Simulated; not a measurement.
C5H11O3Si, doublet, at a GFN2-xTB geometry. Base run: CAM-B3LYP/STO-3G run with an electronic-structure code.

Geometry (Å):
```xyz
20

C      0.4748    -2.1577    -1.5687
O      0.8032    -1.0279    -0.9249
Si     0.0215    -0.0566     0.1272
C      1.3757     1.1066     0.7274
C      2.5383     1.3215     0.1311
O     -0.6472    -0.9998     1.2617
C     -1.5774    -0.6537     2.2522
O     -1.2421     0.7619    -0.5181
C     -1.2317     1.6728    -1.5837
H      1.2789    -2.6454    -2.0861
H     -0.4399    -2.6648    -1.3306
H      1.1615     1.6626     1.6338
H      3.2690     2.0159     0.5173
H      2.8077     0.7974    -0.7703
H     -2.0079    -1.5782     2.6380
H     -2.3662    -0.0240     1.8397
H     -1.0812    -0.1189     3.0652
H     -2.2565     2.0119    -1.7380
H     -0.8637     1.1970    -2.4953
H     -0.5934     2.5289    -1.3535
```
Charge 0, spin multiplicity 2.
Orbitals are unrestricted.
All else is at the program's defaults.

Variants of this job, named by their change:

```csv
change,E (Eh),SCF-reference <S^2>,core-seconds (rough)
base,-703.16140,0.752,5
functional = BHLYP,-703.21481,0.754,5
functional = B2PLYP,-702.61297,0.754,6
functional = wB97M-V,-703.39628,0.752,20
functional = wB97X,-703.33971,0.753,10
functional = b3lyp5,-703.10054,0.752,4
functional = revpbe,-703.23324,0.752,3
functional = pbe0,-702.86189,0.753,4
functional = B97M-V,-703.40495,0.752,20
functional = SVWN5,-698.72078,0.751,2
functional = pbe,-702.72922,0.752,3
functional = wB97X-V,-703.28105,0.752,10
functional = pbe0; dispersion = d3bjatm,-702.87745,0.753,4
```

Totals shift with the method and basis; they matter in differences.
